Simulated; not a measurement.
Effect of the nuclear size on neutral copernicium, [Rn] 5f14 6d10 7s2. Calculated with a radial shooting solver on a logarithmic mesh with Libxc functionals: Dirac Kohn-Sham, LDA (Slater exchange, Perdew-Wang correlation), spin-unpolarised, spherical densities, finite nucleus; Fermi nuclear charge, rms radius 6.07 fm. The rms radius is varied about that value; shifts are against it.

rms radius (fm),total energy shift (eV),density at nucleus (e/bohr^3),1s1/2 shift (meV),2s1/2 shift (meV),6s1/2 shift (meV),6p1/2 shift (meV),7s1/2 shift (meV),6d5/2 shift (meV),7p1/2 (empty) shift (meV)
5.4098,-553,3.875e+07,-197000,-42000,-209,-27.3,-20.8,8.35,0.929
5.8712,-168,3.592e+07,-59800,-12700,-63.5,-8.31,-6.32,2.54,0.281
6.0716,0,3.482e+07,0.000,0.000,0.000,0.000,0.000,0.000,0.000
6.4784,342,3.278e+07,122000,25900,129,17.0,12.9,-5.17,-0.571
7.3649,1090,2.909e+07,390000,82800,413,54.6,41.0,-16.5,-1.81

Slopes of the eigenvalues against <r^2> in GHz/fm^2, as finite differences over the two radii next to the reference (eigenvalue slopes, not the field-shift constants of lines): 1s1/2 5860000, 2s1/2 1250000, 6s1/2 6220, 6p1/2 816, 7s1/2 618, 6d5/2 -249, 7p1/2 (empty) -27.5.

Run times: 5 timed runs behind this took 0.25 s of wall time each, on one thread (processor not recorded).
